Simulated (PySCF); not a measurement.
**Si2GeH7SCl**

Si2GeH7SCl is a small molecule, neutral, singlet. The structure, one conformer, was relaxed in the gas phase by PBE0-D3(BJ)/def2-SVP. No frequency run checks that it is a minimum.

SMILES: [SiH3][Si](S)(Cl)[GeH3]

```xyz
12

Si   -0.083   -0.048   -0.640
Si   -0.592   -1.622    1.012
Ge    0.321    2.171    0.120
Cl   -1.745    0.017   -1.911
S     1.694   -0.652   -1.679
H    -0.694   -2.966    0.364
H     0.500   -1.647    2.033
H    -1.889   -1.287    1.673
H     0.718    3.060   -1.069
H    -0.969    2.715    0.757
H     1.448    2.177    1.168
H     1.327   -1.947   -1.814
```
Atom numbers follow the order of the file, from 1.

Shieldings: GIAO PBE0/pcSseg-1. Shifts are against computed references at the same level: H TMS (σ 31.27 ppm), Si TMS (σ 352.0 ppm). Core levels by delta-SCF with SCAN, pcX-2 on the ionised atom and pcseg-1 elsewhere, spin-free X2C (2p3/2 is the spin-free 2p value less a third of a first-order spin-orbit splitting); from the vacuum level, for chosen atoms.

Question: Give the shieldings and core levels atom by atom.

Answer: 
```csv
atoms,bonded to,σ (ppm),δ (ppm),core level (eV)
Si1,1 Cl + 1 Ge + 1 S + 1 Si,317.7,34.3,2p3/2 107.51
Si2,1 Si + 3 H,440.9,-88.9,2p3/2 106.77
Ge3,1 Si + 3 H,1644.3,-,-
Cl4,1 Si,878.0,-,2p3/2 205.60
S5,1 Si + 1 H,635.3,-,2p3/2 169.41
H6 H7 H8,1 Si,27.53,3.73,-
H9 H10 H11,1 Ge,27.48,3.79,-
H12,1 S,29.66,1.61,-
```

Values are those of this one static structure, with the three H of a rotating XH3 group averaged; atoms that internal rotation interchanges would show their mean in an NMR spectrum.

Question: Which of Si1, Si2 holds its core electrons tightest, and by how much against the loosest?

Answer: Si1 (bonded to 1 Cl + 1 Ge + 1 S + 1 Si), by 0.74 eV over Si2 (bonded to 1 Si + 3 H).

Question: By CAM-B3LYP/def2-SVPD (TDDFT singlets, Tamm-Dancoff triplets, ionisation by delta-SCF), where does absorption start, and what does vertical ionisation take?

Answer: The lowest singlet lies at 5.91 eV (f 0.008), the strongest of the first 6 at 6.88 eV (f 0.150), the lowest triplet at 5.36 eV; vertical ionisation takes 9.56 eV.

Shieldings and excitations lack spin-orbit coupling, which matters at and next to atoms heavier than Zn.

Run times: 3 timed runs behind this (inputs of 12 atoms) needed 30 s to 2.7 min of wall time each, on one thread of Arm Neoverse V1. Of these: PBE0/pcSseg-1 NMR shielding, 30 s; TDDFT CAM-B3LYP/def2-SVPD, 2.7 min. Each time covers all that its run computed. The hosts were shared, so the times are rough.
